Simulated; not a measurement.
Reactions of `C[Si]S`.

Isolated molecules relaxed with PBE0-D4/def2-TZVP; ΔE leaves out vibrations. CCSD(T)/CBS is the MP2 limit (def2-TZVPP, def2-QZVPP) plus CCSD(T) − MP2 in def2-TZVPP, frozen cores. This one scheme is used for every species. Functionals use def2-TZVPP. B3LYP here is the variant with VWN-RPA as its local correlation; programs differ in this. For Br outer-core shells are correlated without core-valence functions, which leaves a few kJ/mol of doubt a bond. Scalar relativity is left out up to krypton. Each species was taken in one conformer, which may not be the lowest.

```json
{"reaction": "`C[Si]S` + HBr → `S[Si]Br` + CH₄", "B3LYP-D4 (kJ/mol)": "-143", "ωB97M-V (kJ/mol)": "-139", "MP2/CBS(def2) (kJ/mol)": "-145"}
{"reaction": "`C[Si]S` + `CSC1(F)CO1` → `CS[Si]S` + `CC1(F)CO1`", "B3LYP-D4 (kJ/mol)": "-125", "ωB97M-V (kJ/mol)": "-120", "MP2/CBS(def2) (kJ/mol)": "-127"}
{"reaction": "`C[Si]S` + `CNC` → `C[Si]N(C)C` + H₂S", "B3LYP-D4 (kJ/mol)": "-5", "ωB97M-V (kJ/mol)": "-4", "MP2/CBS(def2) (kJ/mol)": "-7"}
{"reaction": "`C[Si]S` + `[CH2]1[NH][AlH]1` → `C[N]1[CH2][AlH]1` + `[SiH]S`", "B3LYP-D4 (kJ/mol)": "54", "ωB97M-V (kJ/mol)": "60", "MP2/CBS(def2) (kJ/mol)": "64"}
{"reaction": "`C[Si]S` + `CCSSC` → `CC[Si]C` + `CSSS`", "B3LYP-D4 (kJ/mol)": "118", "ωB97M-V (kJ/mol)": "123", "MP2/CBS(def2) (kJ/mol)": "129"}
{"reaction": "`C[Si]S` + `O[SiH3]` → `[SiH3]O[Si]S` + CH₄", "B3LYP-D4 (kJ/mol)": "-151", "ωB97M-V (kJ/mol)": "-146", "MP2/CBS(def2) (kJ/mol)": "-145"}
{"reaction": "`C[Si]S` + `[NH2][AlH][NH2]` → `C[SiH]` + `[NH2][Al]([NH2])[SH]`", "B3LYP-D4 (kJ/mol)": "23", "ωB97M-V (kJ/mol)": "21", "MP2/CBS(def2) (kJ/mol)": "22"}
{"reaction": "`C[Si]S` + `CC(O)(O)F` → `COC(C)(O)F` + `[SiH]S`", "B3LYP-D4 (kJ/mol)": "88", "ωB97M-V (kJ/mol)": "92", "MP2/CBS(def2) (kJ/mol)": "102"}
```

Give the CCSD(T)/CBS values in the same order. (Best estimate.)

Computed: -138, -124, -6, 60, 124, -143, 18, 94 kJ/mol.

Largest T1 diagnostic: 0.016, for `[SiH]S`.

Wall-clock times of runs on species here (2 to 14 atoms): PBE0-D4/def2-TZVPP single point (23 runs), 0.25 to 4.5 s each on 2 to 4 threads, plus one NVIDIA H100 GPU for one of the runs; PBE0-D4/def2-TZVP vibrational analysis (20 runs), 1.7 s to 3.5 min each on 2 to 4 threads. They ran on various AMD EPYC, Arm Neoverse and Intel Xeon processors (where recorded). Some hosts and some GPUs were shared with other jobs. The program was a development build.
